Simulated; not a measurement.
The numbers below are computed, except where a source is named.
Problem. All-electron atom: Es3+ in [Rn] 5f10. Level of theory: Dirac Kohn-Sham, LDA (Slater exchange, Perdew-Wang correlation), spin-unpolarised, spherical densities, point nucleus; open shells are shared between the two j in proportion to 2j + 1 (a radial shooting solver on a logarithmic mesh with Libxc functionals). Some entries of the table are withheld. Estimate them.

| orbital | occ. | eigenvalue (eV) | <1/r> (bohr^-1) | r(max) (bohr) |
|---|---|---|---|---|
| 1s1/2 | 2 | -138901.7 | 141.8 | (1) |
| 2s1/2 | 2 | -26715.88 | 36.45 | 0.04318 |
| 2p1/2 | 2 | -25813.34 | 36.27 | 0.03012 |
| 2p3/2 | 4 | -20261.48 | 24.82 | 0.04003 |
| 3s1/2 | 2 | -6918.710 | 13.11 | 0.1225 |
| 3p1/2 | 2 | -6510.225 | 12.98 | 0.1129 |
| 3p3/2 | 4 | -5206.375 | 9.936 | 0.1324 |
| 3d3/2 | 4 | -4581.909 | 9.843 | 0.1011 |
| 3d5/2 | 6 | -4329.730 | 9.282 | 0.1062 |
| 4s1/2 | 2 | -1856.251 | 5.619 | 0.2717 |
| 4p1/2 | 2 | -1668.837 | 5.499 | 0.2670 |
| 4p3/2 | 4 | -1316.230 | 4.452 | 0.3041 |
| 4d3/2 | 4 | -1025.138 | 4.281 | 0.2907 |
| 4d5/2 | 6 | -962.2994 | 4.082 | 0.3010 |
| 4f5/2 | 6 | -578.3512 | 3.843 | 0.2513 |
| 4f7/2 | 8 | -561.0055 | 3.769 | 0.2557 |
| 5s1/2 | 2 | -448.1416 | 2.550 | 0.5534 |
| 5p1/2 | 2 | -371.4100 | (2) | 0.5653 |
| 5p3/2 | 4 | -280.2469 | (3) | 0.6395 |
| 5d3/2 | 4 | -169.2204 | 1.814 | 0.6780 |
| 5d5/2 | 6 | -155.7038 | 1.734 | 0.7013 |
| 6s1/2 | 2 | -87.0394 | 1.069 | 1.158 |
| 6p1/2 | 2 | -63.9585 | 0.9525 | 1.252 |
| 6p3/2 | 4 | -49.0874 | 0.7849 | 1.460 |
| 5f5/2 | 4.28571 | -34.8956 | 1.231 | 0.8351 |
| 5f7/2 | 5.71429 | -32.9815 | 1.196 | 0.8524 |

Solution. 
(1) 1s1/2 r(max) (bohr): 0.007039
(2) 5p1/2 <1/r> (bohr^-1): 2.434
(3) 5p3/2 <1/r> (bohr^-1): 2.032

Timing: the calculation behind this took 0.29 s on one thread (processor not recorded).
